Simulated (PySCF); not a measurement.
# Quadrupole couplings in `[PH3]->[Pt+]12([I])<-[CH2]=[CH]->1[CH2-]->2`, C$_{3}$H$_{8}$IPPt

Geometry:
```json
{"atom": "Pt1", "x (Å)": "0.340", "y (Å)": "0.046", "z (Å)": "-0.389"}
{"atom": "C2", "x (Å)": "1.694", "y (Å)": "0.254", "z (Å)": "1.287"}
{"atom": "C3", "x (Å)": "0.560", "y (Å)": "-0.508", "z (Å)": "1.654"}
{"atom": "C4", "x (Å)": "-0.734", "y (Å)": "0.054", "z (Å)": "1.466"}
{"atom": "H5", "x (Å)": "1.708", "y (Å)": "1.340", "z (Å)": "1.439"}
{"atom": "H6", "x (Å)": "2.671", "y (Å)": "-0.229", "z (Å)": "1.236"}
{"atom": "H7", "x (Å)": "0.666", "y (Å)": "-1.585", "z (Å)": "1.821"}
{"atom": "H8", "x (Å)": "-0.909", "y (Å)": "1.113", "z (Å)": "1.690"}
{"atom": "H9", "x (Å)": "-1.607", "y (Å)": "-0.593", "z (Å)": "1.599"}
{"atom": "I10", "x (Å)": "2.116", "y (Å)": "0.358", "z (Å)": "-2.349"}
{"atom": "P11", "x (Å)": "-1.286", "y (Å)": "-0.059", "z (Å)": "-1.984"}
{"atom": "H12", "x (Å)": "-1.062", "y (Å)": "-0.939", "z (Å)": "-3.069"}
{"atom": "H13", "x (Å)": "-1.558", "y (Å)": "1.132", "z (Å)": "-2.702"}
{"atom": "H14", "x (Å)": "-2.620", "y (Å)": "-0.426", "z (Å)": "-1.654"}
```

Method: field gradients with picture change at PBE0/pcSseg-1 (x2c-TZVPall-2c with s functions decontracted on I, x2c-TZVPall-2c with s functions decontracted on Pt, pcSseg-1 with s functions decontracted on P), spin–orbit X2C-1e with SNSO screening, isolated molecule, Gaussian nuclear model, structure from PBE0-D3(BJ)/def2-SVP; PySCF 2.14 with density-fitted X2C routines.

Quadrupole moments (barn): 127I -0.696.

Task: Give Vzz, the asymmetry η and eQq/h.

Result: 
```json
{"nucleus": "127I", "atoms": "I10", "Vzz (au)": "6.992", "η": "0.14", "eQq/h (MHz)": "-1143.4"}
```

Task: What do the heavy atoms' gradients become without picture change?

Result: 
```tsv
atoms	with picture change	without
Pt1	2.936	4.937
I10	6.992	7.609
```

Vzz in au. Without picture change the untransformed operator acts on decoupled orbitals, whose amplitude near the nucleus is too large.

Time and hardware: the PySCF run behind this (14 atoms in its input) took 42 min of wall time on one thread of Arm Neoverse N1, with a peak memory of 2.6 GiB. The host was shared with other jobs.
